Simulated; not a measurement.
Species: CH₄Si, charge 0, singlet. This is methylsilylene, whose ground state is the singlet, as in SiH₂. CH4Si (SMILES C[SiH]).
B3LYP-D3(BJ)/def2-TZVP minimum from the program:
```
C
H 1 1.0899
H 1 1.0969 2 108.87
H 1 1.0969 2 108.87 3 -114.68
Si 1 1.9014 2 113.58 4 -122.66
H 5 1.5282 1 94.40 2 180.00
```

Total energies in cc-pV(T+d)Z, 12 correlated electrons, 6 frozen orbitals. Open shells are spin-unrestricted; no spin-orbit coupling. Correlated methods leave the cores frozen. No relativity. The restricted determinant is unstable towards broken spin symmetry. UCCSD(T) starts from the lower, broken-symmetry determinant (⟨S²⟩ = 0.42, where a pure singlet has 0), and all other rows from the restricted one.

```
method    program  energy (Eh)  minus CCSDT(Q) (mEh)
--------  -------  -----------  --------------------
HF        unnamed   -329.09338                335.18
MP2       unnamed   -329.37944                 49.12
CCSD      unnamed   -329.41536                 13.20
CCSD(T)   unnamed   -329.42709                  1.47
UCCSD(T)  unnamed   -329.42669                  1.87
CCSDT(Q)  unnamed   -329.42856                  0.00
```

Rough core times of the program's runs on a shared machine: CCSD(T) under 20 s, UCCSD(T) 90 s, CCSDT(Q) 10 min.
